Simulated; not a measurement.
fac-Cr(maa)3 (C15H21CrO9), relaxed as a quartet with UKS PBE-D4/def2-SVP, starting from the GFN2-xTB geometry. Force threshold 0.03 eV/Å.

Single mean-field runs in def2-SVP are fitted with def2-universal-jkfit.

Start:

```xyz
46

C     1.8990    1.7786   -1.5997
C     2.7536    3.0184   -1.7487
C     1.7508    0.9282   -2.6897
C     0.9860   -0.2501   -2.6431
C     0.2039   -2.1434   -3.7935
C    -0.6766    1.7743    2.3835
C    -0.4573    2.2310    3.8093
C    -1.7405    2.3053    1.6630
C    -2.0159    1.9513    0.3310
C    -3.3987    2.2457   -1.5451
C     1.9198   -2.0191    1.2458
C     3.3152   -2.5083    1.5676
C     0.8327   -2.8197    1.5783
C    -0.4986   -2.4475    1.3241
C    -2.7727   -3.0170    1.4821
Cr    0.2592    0.1250    0.1625
O     1.3633    1.5987   -0.4689
O     0.9622   -0.9458   -3.8037
O     0.3476   -0.7007   -1.6671
O     0.1399    0.9189    1.9363
O    -3.0942    2.5732   -0.2000
O    -1.3828    1.1451   -0.3848
O     1.8370   -0.8920    0.6792
O    -1.4175   -3.3596    1.7182
O    -0.9010   -1.3923    0.7875
H     2.1535    3.8973   -1.5212
H     3.5647    2.9778   -1.0245
H     3.1619    3.1033   -2.7498
H     2.2342    1.1544   -3.6251
H     0.3163   -2.5751   -4.7854
H    -0.8477   -1.9314   -3.5859
H     0.5793   -2.8311   -3.0317
H    -0.4737    1.3666    4.4700
H     0.5285    2.6852    3.8868
H    -1.2128    2.9441    4.1201
H    -2.3995    3.0252    2.1182
H    -4.2851    2.8228   -1.7986
H    -3.5968    1.1760   -1.6459
H    -2.5682    2.5115   -2.2039
H     3.8971   -2.5623    0.6495
H     3.8004   -1.7872    2.2222
H     3.2960   -3.4814    2.0459
H     0.9855   -3.7737    2.0538
H    -3.3608   -3.8465    1.8680
H    -2.9554   -2.8833    0.4133
H    -3.0320   -2.0904    2.0003
```

```csv
step,energy (eV),largest force component (eV/Å),SCF passes
1,-62675.3713,1.401,37
2,-62675.6267,0.500,25
3,-62675.6586,0.073,25
4,-62675.6594,0.087,23
5,-62675.6603,0.015,17
```

Force components are those of the run's own axes.

End:

Cartesian coordinates in Å:
```
C 1.8840 1.7916 -1.5896
C 2.7195 3.0438 -1.7165
C 1.7458 0.9280 -2.6839
C 0.9756 -0.2636 -2.6267
C 0.1846 -2.1880 -3.7447
C -0.6739 1.7520 2.3916
C -0.4420 2.1788 3.8220
C -1.7389 2.2967 1.6622
C -2.0059 1.9393 0.3141
C -3.3636 2.2229 -1.5977
C 1.9285 -2.0120 1.2248
C 3.3328 -2.4829 1.5216
C 0.8330 -2.8134 1.5720
C -0.5096 -2.4275 1.3173
C -2.8059 -2.9571 1.4749
Cr 0.2669 0.1294 0.1674
O 1.3495 1.6215 -0.4280
O 0.9446 -0.9781 -3.7723
O 0.3290 -0.7109 -1.6329
O 0.1726 0.8853 1.9487
O -3.0731 2.5554 -0.2384
O -1.3596 1.1188 -0.4033
O 1.8617 -0.8579 0.6525
O -1.4438 -3.3202 1.7097
O -0.9080 -1.3566 0.7694
H 2.0980 3.9277 -1.4653
H 3.5404 3.0113 -0.9707
H 3.1480 3.1702 -2.7276
H 2.2432 1.1596 -3.6333
H 0.2936 -2.6365 -4.7489
H -0.8849 -1.9854 -3.5297
H 0.5653 -2.8839 -2.9692
H -0.4461 1.2842 4.4781
H 0.5678 2.6305 3.9083
H -1.1980 2.9017 4.1796
H -2.4058 3.0315 2.1288
H -4.2523 2.8200 -1.8717
H -3.5795 1.1404 -1.7090
H -2.5120 2.4738 -2.2631
H 3.9175 -2.5128 0.5793
H 3.8330 -1.7445 2.1817
H 3.3566 -3.4787 2.0010
H 0.9935 -3.7823 2.0598
H -3.4136 -3.7909 1.8710
H -3.0037 -2.8196 0.3919
H -3.0648 -2.0117 1.9945
```

By distances, no bond broke or formed. The bond that changes most is C1–O17, from 1.26 to 1.29 Å (atoms count from 1).

No frequencies were taken in this run, so the end may be a saddle point.

It took 20 s on 2 threads of AMD EPYC 7R13 on a shared host and a share (18 GiB) of an NVIDIA H100 80GB HBM3, peak host memory 1.1 GiB.
